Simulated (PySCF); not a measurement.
# Solvent effects on NMR parameters

Geometry:
```json
{"atom": "O1", "x (Å)": "3.478", "y (Å)": "0.975", "z (Å)": "-0.964"}
{"atom": "C2", "x (Å)": "2.844", "y (Å)": "0.059", "z (Å)": "-0.136"}
{"atom": "P3", "x (Å)": "1.060", "y (Å)": "-0.040", "z (Å)": "-0.606"}
{"atom": "S4", "x (Å)": "0.950", "y (Å)": "-0.333", "z (Å)": "-2.548"}
{"atom": "C5", "x (Å)": "0.351", "y (Å)": "-1.387", "z (Å)": "0.407"}
{"atom": "C6", "x (Å)": "-1.063", "y (Å)": "-1.789", "z (Å)": "-0.004"}
{"atom": "C7", "x (Å)": "-2.177", "y (Å)": "-0.850", "z (Å)": "0.446"}
{"atom": "C8", "x (Å)": "-2.091", "y (Å)": "0.601", "z (Å)": "-0.030"}
{"atom": "C9", "x (Å)": "-1.019", "y (Å)": "1.450", "z (Å)": "0.669"}
{"atom": "C10", "x (Å)": "0.318", "y (Å)": "1.552", "z (Å)": "-0.058"}
{"atom": "H11", "x (Å)": "3.161", "y (Å)": "0.785", "z (Å)": "-1.866"}
{"atom": "H12", "x (Å)": "2.941", "y (Å)": "0.389", "z (Å)": "0.912"}
{"atom": "H13", "x (Å)": "3.253", "y (Å)": "-0.970", "z (Å)": "-0.211"}
{"atom": "H14", "x (Å)": "1.040", "y (Å)": "-2.233", "z (Å)": "0.250"}
{"atom": "H15", "x (Å)": "0.414", "y (Å)": "-1.104", "z (Å)": "1.472"}
{"atom": "H16", "x (Å)": "-1.266", "y (Å)": "-2.792", "z (Å)": "0.404"}
{"atom": "H17", "x (Å)": "-1.078", "y (Å)": "-1.892", "z (Å)": "-1.102"}
{"atom": "H18", "x (Å)": "-3.132", "y (Å)": "-1.277", "z (Å)": "0.097"}
{"atom": "H19", "x (Å)": "-2.235", "y (Å)": "-0.855", "z (Å)": "1.550"}
{"atom": "H20", "x (Å)": "-3.073", "y (Å)": "1.067", "z (Å)": "0.145"}
{"atom": "H21", "x (Å)": "-1.932", "y (Å)": "0.627", "z (Å)": "-1.123"}
{"atom": "H22", "x (Å)": "-0.864", "y (Å)": "1.070", "z (Å)": "1.694"}
{"atom": "H23", "x (Å)": "-1.391", "y (Å)": "2.480", "z (Å)": "0.796"}
{"atom": "H24", "x (Å)": "0.210", "y (Å)": "2.125", "z (Å)": "-0.991"}
{"atom": "H25", "x (Å)": "1.066", "y (Å)": "2.079", "z (Å)": "0.555"}
```

GIAO PBE0/pcSseg-1 in PySCF 2.14 on one PBE0-D3(BJ)/def2-SVP conformer, non-relativistic, equivalent nuclei averaged. Solvents enter as an IEF-PCM continuum (chloroform with ε = 4.7, acetone with ε = 20.5) around the gas-phase geometry. Shifts are referred to TMS, CS2 computed in the same medium.

Gas phase, δ in ppm: C2 67.6, C5/C10 34.7, C7/C8 31.4, C6/C9 25.6, S4 -246.1, H12/H13 3.39, H11 2.57, H17/H23 2.26, H15/H25 1.85, H18/H21 1.76, H14/H24 1.64, H19/H20 1.35, H16/H22 1.33. Dipole moment 4.73 D.

Q: How does each δ change in the continuum?

A: 
| atoms | environment | Δδ, chloroform | Δδ, acetone |
| --- | --- | --- | --- |
| C2 | sp3 CH2 bonded to O and P | +0.4 | +0.6 |
| C5/C10 | sp3 CH2 bonded to P | +0.5 | +0.8 |
| C7/C8 | sp3 CH2 in a ring | +0.7 | +1.0 |
| C6/C9 | sp3 CH2 in a ring | +0.6 | +0.8 |
| S4 | sulfur bonded to P | -22.6 | -30.1 |
| H12/H13 | hydrogen on an sp3 CH2 bonded to O and P | +0.23 | +0.33 |
| H11 | hydrogen on an alcohol oxygen | +0.01 | -0.01 |
| H17/H23 | hydrogen on an sp3 CH2 in a ring | -0.11 | -0.17 |
| H15/H25 | hydrogen on an sp3 CH2 bonded to P | +0.23 | +0.35 |
| H18/H21 | hydrogen on an sp3 CH2 in a ring | -0.11 | -0.19 |
| H14/H24 | hydrogen on an sp3 CH2 bonded to P | +0.07 | +0.07 |
| H19/H20 | hydrogen on an sp3 CH2 in a ring | +0.09 | +0.14 |
| H16/H22 | hydrogen on an sp3 CH2 in a ring | +0.15 | +0.23 |

Changes are relative to the gas phase. The dipole moment becomes 6.15 D in chloroform, 6.76 D in acetone.

Q: Which nuclei move most (in ppm), and what does the model miss?

A: S4 (sulfur bonded to P, -30.1 ppm) in acetone. A continuum only polarises the solute; specific hydrogen bonds, the anisotropy of aromatic solvents and changes of geometry or conformer are outside it.

Cost: 3 timed runs behind this (PBE0/pcSseg-1 NMR shielding; inputs of 25 atoms) took 67 to 71 s of wall time each, on one thread of Arm Neoverse V1. The hosts were shared with other jobs.
